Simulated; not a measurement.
A set of 12 reactions (silylene extrusion), with CCSD(T)/CBS values in kJ/mol:

```json
{"reaction": "`C[SiH2][SiH2][SiH3]` → `[SiH3][SiH3]` + `C[SiH]`", "ΔE": "240.8"}
{"reaction": "`N[SiH2][SiH](N)F` → `N[SiH3]` + `N[Si]F`", "ΔE": "121.1"}
{"reaction": "`C/C(Cl)=C\\[SiH3]` → `C=C(C)Cl` + `[SiH2]`", "ΔE": "236.2"}
{"reaction": "`F[Si]([SiH3])(Cl)Br` → `F[Si]Cl` + `[SiH3]Br`", "ΔE": "150.2"}
{"reaction": "`F[SiH](Cl)[GeH2][Cl]` → `[Cl][GeH2][Cl]` + `F[SiH]`", "ΔE": "242.2"}
{"reaction": "`S[Si](S)(Cl)Br` → `Cl[Si]Br` + `SS`", "ΔE": "307.3"}
{"reaction": "`[CH3][AlH-]([CH3])[OH+][SiH3]` → `[CH3][AlH-]([CH3])[OH2+]` + `[SiH2]`", "ΔE": "319.4"}
{"reaction": "`CC[Si](Cl)(CC)CC` → `CCCC` + `CC[Si]Cl`", "ΔE": "233.6"}
{"reaction": "`F[SiH](Cl)[GeH2][Cl]` → `[F][GeH2][Cl]` + `[SiH]Cl`", "ΔE": "282.5"}
{"reaction": "`[SiH3]CCS` → `CCS` + `[SiH2]`", "ΔE": "226.6"}
{"reaction": "`N[SiH2][SiH](N)F` → `N[SiH](N)F` + `[SiH2]`", "ΔE": "190.5"}
{"reaction": "`S[Si](S)(Cl)Br` → `ClBr` + `S[Si]S`", "ΔE": "447.5"}
```

Computed with an electronic-structure code on PBE0-D4/def2-TZVP structures; ΔE is electronic, products minus reactants. CCSD(T)/CBS adds triple-zeta CCSD(T) − MP2 to the extrapolated MP2 energy (def2 sets, frozen cores). This one scheme is used for every species. DFT in def2-TZVPP. B3LYP here is the variant with VWN-RPA as its local correlation; programs differ in this. For Br, Ge outer-core shells are correlated without core-valence functions, which leaves a few kJ/mol of doubt a bond. Scalar relativity is left out up to krypton. One conformer a species, not always the lowest.

Question: Give the mean, mean absolute and largest difference (level minus CCSD(T)/CBS, kJ/mol) for: PBE-D4, r2SCAN-D4, PBE0-D4, PBE0, B3LYP, HF/def2-TZVPP, SCS-MP2/def2-TZVPP, CCSD/def2-TZVPP, CCSD(T)/def2-TZVPP, HF/def2-QZVPP, MP2/def2-QZVPP, SCS-MP2/def2-QZVPP, HF/CBS(def2), CCSD/CBS(def2). (An estimate is asked.)

Answer: the program gave:
```csv
level,mean,mean absolute,largest
PBE-D4,-0.8,9.7,-27.5
r2SCAN-D4,16.2,16.2,22.7
PBE0-D4,11.1,11.1,21.6
PBE0,0.5,7.0,13.8
B3LYP,-27.1,27.1,-48.9
HF/def2-TZVPP,-22.6,22.6,-30.9
SCS-MP2/def2-TZVPP,-1.8,4.5,-8.2
CCSD/def2-TZVPP,-10.7,10.7,-13.4
CCSD(T)/def2-TZVPP,-7.2,7.2,-11.0
HF/def2-QZVPP,-22.9,22.9,-31.2
MP2/def2-QZVPP,16.1,16.1,32.7
SCS-MP2/def2-QZVPP,2.4,4.4,10.1
HF/CBS(def2),-23.0,23.0,-31.3
CCSD/CBS(def2),-3.5,3.5,-6.1
```

The largest T1 diagnostic in the set is 0.015, for `S[Si]S` (customary mark 0.02).

CCSD(T)/CBS is a level of theory with its own doubt, and the functionals carry their triple-zeta basis error, so these figures describe this set and don't rank the functionals.

Wall times of runs on species here (2 to 23 atoms): PBE-D4/def2-TZVPP single point (30 runs), 0.3 to 6.5 s each on 2 to 4 threads, plus one NVIDIA H100 GPU for one of the runs; r2SCAN-D4/def2-TZVPP single point (30 runs), 0.55 to 11 s each on 2 to 4 threads, plus one NVIDIA H100 GPU for one of the runs; MP2/def2-QZVPP single point (17 runs), 3.5 to 44 s each on 2 to 4 threads, plus one NVIDIA H100 GPU for 2 of the runs; PBE0-D4/def2-TZVP vibrational analysis (27 runs), 0.9 s to 5.6 min each on 2 to 4 threads, plus one NVIDIA H100 GPU for one of the runs. They ran on various AMD EPYC, Arm Neoverse and Intel Xeon processors (where recorded). Some hosts and some GPUs were shared, and the program was a development build.
